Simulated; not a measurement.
Cf90+, 8 electrons, occupied as [He] 2s2 2p4.

Method: Dirac Kohn-Sham, relativistic LDA (MacDonald-Vosko exchange, VWN5 correlation), spin-unpolarised, spherical densities, finite nucleus; open shells fill j = l - 1/2 first; Fermi nuclear charge, rms radius 5.84 fm (estimated from 0.836 A^(1/3) + 0.57 fm); computed with a radial shooting solver on a logarithmic mesh with Libxc functionals.

Energy parts (hartree):
part                       energy
total                 -18881.1966
kinetic                26220.7245
electron-nucleus      -45843.7590
Hartree                  838.3050
exchange-correlation     -96.4671

Orbitals (lengths in bohr, moments of r in powers of bohr; <r^-3> diverges for s and p1/2; r(max) is where P^2 peaks):
orbital	occ.	eigenvalue (hartree)	<r^2>	<r^-3>	<r>	r(max)	small-component weight
1s1/2	2	-5329.699	0.0002197	-	0.01245	0.007256	1.47e-01
2s1/2	2	-1312.763	0.003074	-	0.05038	0.04369	3.64e-02
2p1/2	2	-1292.369	0.002066	-	0.04025	0.03044	3.63e-02
2p3/2	2	-1091.950	0.003121	46790	0.05071	0.03983	3.04e-02

The highest occupied level is 2p3/2 at -29713 eV. For comparison, the ionisation energy in NIST's Atomic Spectra Database is 30000 eV (theoretical). In exact Kohn-Sham theory the highest level is minus the ionisation energy, but local and semilocal functionals leave it too shallow, through self-interaction and a potential that decays too fast; potentials with the right tail come closer. Summed over all electrons, <r^2> = 0.01696 bohr^2, which gives a Langevin (diamagnetic) susceptibility term of -0.0134 x 10^-6 cm^3/mol.

Beside tabulated values, note that spin-unpolarised runs miss the spin-polarisation part of the exchange energy of open shells.

The calculation behind this took 0.03 s of wall time on one thread (processor not recorded).
